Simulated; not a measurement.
**Ligand exchange: C4H9Cl + CH8OSi2 → C4H10O + CH7ClSi2**

Species: C4H9Cl (1-chloro-2-methylpropane) `CC(C)CCl`, singlet; CH8OSi2 `C[SiH2][SiH2]O`, singlet; C4H10O (2-methyl-1-propanol) `CC(C)CO`, singlet; CH7ClSi2 `C[SiH2][SiH2]Cl`, singlet. The partners trade Cl for OH: C–Cl and Si–OH bonds give way to C–OH and Si–Cl.

Shapes, held fixed at every level: PBE0-D4/def2-TZVP. Flexible molecules stand in one conformer, not always the lowest. Programs: an electronic-structure code. Electronic energies: no zero-point or thermal term.

```csv
level,kind,ΔE (kJ/mol),less CCSD(T)/CBS estimate,core time (sum over the molecules)
PBE-D4/def2-TZVPP,GGA,+8.0,-6.4,44 s
B3LYP-D4/def2-TZVPP,global hybrid,+12.6,-1.8,82 s
PBE0-D4/def2-TZVPP,global hybrid,+7.2,-7.2,50 s
wB97M-V/def2-TZVPP,range-separated hybrid,+10.6,-3.8,2.8 min
wB97X-V/def2-TZVPP,range-separated hybrid,+9.6,-4.8,1.9 min
B2PLYP/def2-TZVPP,double hybrid,+14.4,0.0,88 s
MP2/def2-TZVPP,perturbation theory,+17.4,+3.0,–
CCSD(T)/CBS estimate,coupled cluster or CI,+14.4,0.0,47 min
```

The highest level, CCSD(T)/CBS estimate, gives ΔE = +14.4 kJ/mol; the levels span +7.2 to +17.4. The column of differences is taken from that level and isn't an error. No measured value is set beside it here. The CBS estimate extrapolates MP2 from def2-TZVPP and def2-QZVPP and adds CCSD(T) − MP2 in the triple-zeta set, cores frozen. Core time is wall time times threads, on shared x86 and Arm servers, and rough.

Cost: 29 of the runs behind this (inputs of 11 to 15 atoms) took 2.5 s to 6.7 min of wall time each (median 7 s), on 4 threads of various AMD EPYC, Arm Neoverse and Intel Xeon processors. Of these: PBE-D4/def2-TZVPP single point (4 runs, 11 to 15 atoms), 2.5 to 4.5 s each; PBE0-D4/def2-TZVP vibrational analysis (14 atoms), 5 min. Each time covers all that its run computed. The hosts were shared, so the times are rough. The program was a development build.
